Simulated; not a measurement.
**Nudged elastic band run: Zr₄CSe₈O**

Input file:

```yaml
crystal:
  lattice:
    - [7.6, 0.0, 0.0]
    - [-3.8, 6.581793, 0.0]
    - [0.0, 0.0, 13.9]
  atoms:
    - { symbol: Zr, position: [0.02917366, -0.0188664, 0.15232203] }
    - { symbol: Se, position: [0.35681535, 0.1450475, 0.26955731] }
    - { symbol: Se, position: [0.17814624, 0.3238363, 0.05475698] }
    - { symbol: Zr, position: [0.02349425, 0.4783829, 0.19807897] }
    - { symbol: Se, position: [0.39459312, 0.66408412, 0.27856565] }
    - { symbol: Se, position: [0.17801675, 0.7875399, 0.05475845] }
    - { symbol: Zr, position: [0.5209515, -0.01892783, 0.15215564] }
    - { symbol: Se, position: [0.83787135, 0.10734519, 0.27856815] }
    - { symbol: Se, position: [0.71436322, 0.3239679, 0.05475884] }
    - { symbol: Zr, position: [0.520538, 0.4725625, 0.1523899] }
    - { symbol: Se, position: [0.8381036, 0.66398316, 0.27856249] }
    - { symbol: Se, position: [0.69014893, 0.81177208, 0.04081684] }
    - { symbol: C, position: [0.02360706, 0.47826539, 0.36160072] }
    - { symbol: O, position: [0.02368837, 0.4782257, 0.44433074] }
basis:
  ecutwfc: 420.0
kpoints:
  mp_grid: { grid: [2, 2, 1] }
hamiltonian:
  xc: pbe
scf:
  occupations: { method: gaussian, width: 0.05 }
  lower_state_search: "off"
neb:
  images: 5
  f_tol: 0.03
  initial_path: idpp
  max_iterations: 80
  optimiser: fire
  spring: 1.0
  final_atoms:
    - { symbol: Zr, position: [0.03560065, 0.07120129, 0.19583371] }
    - { symbol: Se, position: [0.41623136, 0.19071847, 0.30400618] }
    - { symbol: Se, position: [0.18162602, 0.36325205, 0.03949383] }
    - { symbol: Zr, position: [0.00597741, 0.48756674, 0.17217813] }
    - { symbol: Se, position: [0.32296298, 0.64592596, 0.3078374] }
    - { symbol: Se, position: [0.14783501, 0.8472461, 0.07949852] }
    - { symbol: Zr, position: [0.49911448, -0.00177103, 0.15996226] }
    - { symbol: Se, position: [0.77448712, 0.19071847, 0.30400618] }
    - { symbol: Se, position: [0.66384726, 0.32769453, 0.05804435] }
    - { symbol: Zr, position: [0.48158932, 0.48756674, 0.17217813] }
    - { symbol: Se, position: [0.80539653, 0.61079305, 0.30748317] }
    - { symbol: Se, position: [0.69941109, 0.8472461, 0.07949852] }
    - { symbol: C, position: [0.18785306, 0.37570612, 0.2576544] }
    - { symbol: O, position: [-0.05526559, -0.11053119, 0.30405186] }
  order_check: true
```

Run as:

```bash
$ dft run input.yaml --threads 2 --pin off --max-ram 5120MiB --backend cpu --events-out ev --progress --plain --runs-dir out
```

Output, in part (warnings, iteration lines):

```
NEB end point (image 0): max|allowed force component| = 3.883e-3 eV/Å (the criterion of neb.relax_end_points is 1.000e-2)
NEB end point (image 6): max|allowed force component| = 1.283e-2 eV/Å (the criterion of neb.relax_end_points is 1.000e-2)
NEB iter   1: max|band force component| = 9.266e0 eV/Å  barrier→ = 10.1059 eV  barrier← = 6.3597 eV  Δτ_max = 0.1418 Å  (76 SCF iters)
NEB iter   2: max|band force component| = 6.480e0 eV/Å  barrier→ = 9.6800 eV  barrier← = 5.9338 eV  Δτ_max = 0.1980 Å  (47 SCF iters)
NEB iter   3: max|band force component| = 9.801e1 eV/Å  barrier→ = 11.7515 eV  barrier← = 8.0053 eV  Δτ_max = 0.2000 Å  (51 SCF iters)
NEB iter   4: max|band force component| = 6.518e0 eV/Å  barrier→ = 8.8723 eV  barrier← = 5.1261 eV  Δτ_max = 0.0063 Å  (39 SCF iters)
NEB iter   5: max|band force component| = 6.359e0 eV/Å  barrier→ = 8.8506 eV  barrier← = 5.1044 eV  Δτ_max = 0.0125 Å  (32 SCF iters)
NEB iter   6: max|band force component| = 5.992e0 eV/Å  barrier→ = 8.8069 eV  barrier← = 5.0607 eV  Δτ_max = 0.0184 Å  (36 SCF iters)
NEB iter   7: max|band force component| = 5.313e0 eV/Å  barrier→ = 8.7407 eV  barrier← = 4.9945 eV  Δτ_max = 0.0237 Å  (37 SCF iters)
NEB iter   8: max|band force component| = 4.156e0 eV/Å  barrier→ = 8.6506 eV  barrier← = 4.9044 eV  Δτ_max = 0.0043 Å  (39 SCF iters)
[... lines left out ...]
NEB iter  80: max|band force component| = 2.658e0 eV/Å  barrier→ = 6.3427 eV  barrier← = 2.5965 eV  CI = image 5  Δτ_max = 0.0123 Å  (27 SCF iters)
Error: NEB band did not converge after 80 iterations: max|band force component| = 2.66e0 eV/Å (threshold 3.0e-2); raise `neb.max_iterations` in a new run, which can start from the last band evaluated (`neb.initial_path`, with `crystal.atoms` and `neb.final_atoms` set to its first and last images), …
```

The run ended unconverged. The band didn't meet its force threshold, so its energies are provisional: the largest band force was still 2.66 eV/Å, and over the last iterations the top moved between 6.33 and 6.34 eV. Neighbouring images lie up to 3.1 Å apart, so the band is torn or far too coarse. Limits of this set-up: coarse k mesh, slab without dipole correction, no dispersion correction for a molecule that may bind weakly, a typed lattice constant that wasn't relaxed here.

Final band (atoms are numbered from 1 in the order of the input):

| image | path coordinate (Å) | energy (eV) | Zr1–Se11 (Å) | C13–O14 (Å) | Zr1–C13 (Å) |
| --- | --- | --- | --- | --- | --- |
| 0 | 0.00 | 0.00 | 2.74 | 1.15 | 4.79 |
| 1 | 1.18 | 0.24 | 2.77 | 1.15 | 4.24 |
| 2 | 2.41 | 0.93 | 2.72 | 1.16 | 3.53 |
| 3 | 3.73 | 2.20 | 2.71 | 1.18 | 2.40 |
| 4 | 5.20 | 3.12 | 2.69 | 1.42 | 2.29 |
| 5 | 7.35 | 6.34 | 2.48 | 2.47 | 2.55 |
| 6 | 10.49 | 3.75 | 3.40 | 3.26 | 2.18 |

The run took 41 min on 2 threads of Intel(R) Xeon(R) Platinum 8488C (Sapphire Rapids), on a shared host, peak memory 2.3 GiB.
